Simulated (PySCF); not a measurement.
Isomers of C4H13NO2Si2, one GFN2-xTB conformer each. Single-point energies are computed at PBE0/pcSseg-1 (PySCF, gas phase, no added dispersion term), electronic only.

```tsv
SMILES	GFN2-xTB relative energy (kJ/mol)
C=C(CO)[Si@@H](O)[SiH2]NC	159.4
C=C(C[Si@@H](O)N[SiH3])OC	0.0
```

Conformers: `[CH2:1]=[C:2]([CH2:3][OH:4])[Si@@H:5]([OH:6])[SiH2:7][NH:8][CH3:9]` with C1–C2–C3–O4 -170°, C2–C3–O4–H -178°, C1–C2–Si5–O6 -7°, C2–Si5–O6–H 66°, C2–Si5–Si7–N8 -133°; `[CH2:1]=[C:2]([CH2:3][Si@@H:4]([OH:5])[NH:6][SiH3:7])[O:8][CH3:9]` with C1–C2–C3–Si4 114°, C2–C3–Si4–O5 59°, C3–Si4–O5–H -25°, C3–Si4–N6–Si7 51°, C1–C2–O8–C9 1°.

Problem. What does PBE0/pcSseg-1 give for the same structures?

Solution. 
| SMILES | PBE0/pcSseg-1 E (Eh) | PBE0/pcSseg-1 (kJ/mol) | GFN2-xTB (kJ/mol) | point group |
| --- | --- | --- | --- | --- |
| C=C(C[Si@@H](O)N[SiH3])OC | -943.77797 | 0.0 | 0.0 | C1 |
| C=C(CO)[Si@@H](O)[SiH2]NC | -943.73234 | 119.8 | 159.4 | C1 |

Both levels put the same isomer lowest. As drawn, the higher has an Si–Si bond, which the lower lacks.

Problem. Which frontier levels, dipoles and rotational constants go with these structures?

Solution. 
```tsv
SMILES	HOMO (eV, PBE0/pcSseg-1)	LUMO (eV)	dipole (D)	A, B, C (MHz)
C=C(C[Si@@H](O)N[SiH3])OC	-6.70	0.49	1.91	2411, 555.2, 477.5
C=C(CO)[Si@@H](O)[SiH2]NC	-6.38	-0.24	2.10	1718, 690.5, 562.8
```

Cost: of two timed runs behind this (PBE0/pcSseg-1 NMR shielding; inputs of 22 atoms), the shorter took 66 s of wall time and the longer 1.7 min, on one thread of AMD EPYC 7R43 or Arm Neoverse N1. The hosts were shared with other jobs, which can slow a run.
